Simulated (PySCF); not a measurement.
Telling isomers of CH12OSi4 apart by NMR

- structure optimised with GFN2-xTB
- NMR shieldings at PBE0/pcSseg-1/GIAO
- program: PySCF
- no solvent model, non-relativistic, one computed conformer, equivalent nuclei averaged

Scale: TMS for ¹H (31.72 ppm) and ¹³C (186.93 ppm) (reference shieldings calculated alike). Where no couplings were computed, multiplicities follow the n + 1 count of equivalent neighbours, and m marks all less simple cases (inequivalent or close neighbours, rings, F or P nearby). Shifts are as computed. Against solution values, carbons near 30 ppm lie about +3 ppm off and those near 130 ppm about +5 ppm. Of 1309 compounds with measured shifts, 239 miss one by over three times the rms of a fit or turn the order of signals round; such compounds aren't used in these exercises. OH and NH positions are gas-phase values without hydrogen bonding to other molecules.

(1) Tabulate the signals of `C[Si@@H]([SiH3])O[SiH2][SiH3]`, `C[Si@H](O)[SiH]([SiH3])[SiH3]`, `CO[SiH2][SiH]([SiH3])[SiH3]`, `[SiH3]O[C@@H]([SiH3])[SiH2][SiH3]`, `[SiH3]OC([SiH3])([SiH3])[SiH3]` and their relative energies.

(2) What is the quickest way to tell [SiH3]O[C@@H]([SiH3])[SiH2][SiH3] from [SiH3]OC([SiH3])([SiH3])[SiH3]?

(3) What is the quickest way to tell C[Si@H](O)[SiH]([SiH3])[SiH3] from [SiH3]O[C@@H]([SiH3])[SiH2][SiH3]?

(4) What is the quickest way to tell C[Si@H](O)[SiH]([SiH3])[SiH3] from [SiH3]OC([SiH3])([SiH3])[SiH3]?

Answers

(1) 
```json
{"SMILES": "C[Si@@H]([SiH3])O[SiH2][SiH3]", "carbon types": "1×CH3", "δC": "4.7", "δH": "5.67 (m, 1H), 5.64 (m, 1H), 5.60 (m, 1H), 3.41 (m, 3H), 3.37 (d, 3H), 0.42 (d, 3H)", "E rel. (kcal/mol)": "0.0"}
{"SMILES": "C[Si@H](O)[SiH]([SiH3])[SiH3]", "carbon types": "1×CH3", "δC": "4.9", "δH": "5.85 (m, 1H), 3.67 (d, 3H), 3.66 (d, 3H), 2.99 (m, 1H), 0.79 (br s, 1H), 0.37 (d, 3H)", "E rel. (kcal/mol)": "10.9"}
{"SMILES": "CO[SiH2][SiH]([SiH3])[SiH3]", "carbon types": "1×CH3", "δC": "56.7", "δH": "5.38 (d, 2H), 3.67 (s, 3H), 3.64 (d, 6H), 2.91 (m, 1H)", "E rel. (kcal/mol)": "33.0"}
{"SMILES": "[SiH3]O[C@@H]([SiH3])[SiH2][SiH3]", "carbon types": "1×CH", "δC": "54.0", "δH": "4.90 (s, 3H), 4.31 (m, 1H), 4.08 (m, 1H), 4.01 (m, 3H), 3.96 (m, 1H), 3.57 (m, 3H)", "E rel. (kcal/mol)": "48.5"}
{"SMILES": "[SiH3]OC([SiH3])([SiH3])[SiH3]", "carbon types": "1×C", "δC": "50.4", "δH": "5.07 (s, 3H), 4.20 (s, 9H)", "E rel. (kcal/mol)": "54.0"}
```

Energies are electronic energies at PBE0/pcSseg-1 on these geometries, without zero-point or thermal terms, each for the one conformer computed, which needn't be the lowest.

(2) Both give the same number of carbon signals, but DEPT or the intensities differ. The first has an sp3 CH bonded to O and 2 Si at 54.0 ppm, the second a fully substituted sp3 carbon bonded to O and 3 Si (C) at 50.4 ppm.

(3) Both give the same number of carbon signals, but DEPT or the intensities differ. The first has a methyl carbon bonded to Si (CH3) at 4.9 ppm, the second an sp3 CH bonded to O and 2 Si at 54.0 ppm. In the proton spectra the most deshielded non-exchanging signals are 5.85 (m, 1H) and 4.90 (s, 3H).

(4) Both give the same number of carbon signals, but DEPT or the intensities differ. The first has a methyl carbon bonded to Si (CH3) at 4.9 ppm, the second a fully substituted sp3 carbon bonded to O and 3 Si (C) at 50.4 ppm. In the proton spectra the most deshielded non-exchanging signals are 5.85 (m, 1H) and 5.07 (s, 3H).

Time and hardware: 5 timed runs behind this (PBE0/pcSseg-1 NMR shielding; inputs of 18 atoms) took 28 s to 1.9 min of wall time each (median 43 s), on one thread of various Arm Neoverse and Intel Xeon processors. The hosts were shared with other jobs.
